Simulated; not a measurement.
The numbers below are computed, except where a source is named.
Numerical settings for the bohrium ion Bh3+, [Rn] 5f14 6d4. Code: a radial shooting solver on a logarithmic mesh with Libxc functionals. Model: scalar-relativistic Kohn-Sham, SCAN, spin-polarised, spherical densities, finite nucleus; open shells are filled with parallel spins first (spin-orbit coupling, left out, can overturn this in heavy ions); meta-GGA in the generalised Kohn-Sham scheme; Fermi nuclear charge, rms radius 5.97 fm (estimated from 0.836 A^(1/3) + 0.57 fm). The defaults (mesh step 0.008 in ln r, mesh end at 40 bohr or more with all orbitals vanishing there, Anderson mixing 0.5 over 9 steps, residual threshold near 1e-9 with the energy settled to 1e-9 hartree or 1e-11 of itself, here a cap of 89 iterations) give E = -41484.074 hartree and 6d at -32.306 eV in 13 iterations. Run on one thread of a shared host, so times are rough (Arm Neoverse N1): 0.44 s of CPU time, 0.44 s wall, 13 iterations on 2259 mesh points. Changes against that run (0 stands for a change within the tolerance of the run):

setting	iterations	converged	E (mhartree)	e(6d) (meV)	CPU (s)
mesh step in ln r 0.012	13	yes	-0.69	0	0.31
mesh step in ln r 0.02	12	yes	-4.74	-0.0101	0.19
mesh step in ln r 0.005	13	yes	+0.175	0	0.68
mesh end (bohr) 5	13	yes	+8.1	+219	0.42
mesh end (bohr) 20	13	yes	-0.00649	0	0.43
residual threshold 1e-16	89	no	0	-0.0105	1.3
residual threshold 0.1	12	yes	0	+0.00383	0.42
mixing 0.01	20	yes	0	-0.0196	0.65
linear mixing, mixing 0.2	64	yes	+0.0029	0	1.7
linear mixing, mixing 0.05	89	no	-0.863	-60.8	2.6
mixing history 2	16	yes	0	+0.0114	0.51
iteration cap 5	5	no	+69.1	+377	0.2

Settings that end as converged yet miss the energy by more than 1 mhartree: mesh step in ln r 0.02 (-0.00474 hartree); mesh end (bohr) 5 (+0.0081 hartree). A mesh that ends early acts as a hard wall.
